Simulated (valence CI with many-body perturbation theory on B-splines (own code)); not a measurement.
**Which ion has this spectrum?**

A relativistic CI+MBPT calculation for an atom or ion with 51 electrons gives these levels (cm⁻¹):

```tsv
J	Parity	E	g
5/2	odd	0.0	0.74
7/2	odd	127422	0.97
5/2	odd	139553	0.91
3/2	odd	146743	0.84
1/2	odd	161540	-0.10
15/2	odd	171175	0.99
9/2	odd	174058	1.01
11/2	odd	187292	1.00
13/2	odd	192822	1.00
7/2	odd	201695	1.09
9/2	odd	224103	1.10
5/2	odd	241922	1.28
11/2	odd	250617	1.13
3/2	odd	263364	1.54
```

The energies are calculated, and their last digits are not significant.

Task: Which is it?
A. Md50+
B. Fm49+
C. Bk46+
D. Cf47+

Result: D. Cf47+, ground level (4f5/2^5) J=5/2.

Run time: the run behind this took 5.1 min of wall time on one thread of Intel Xeon at 2.3 GHz. The host was shared, so the time is rough.
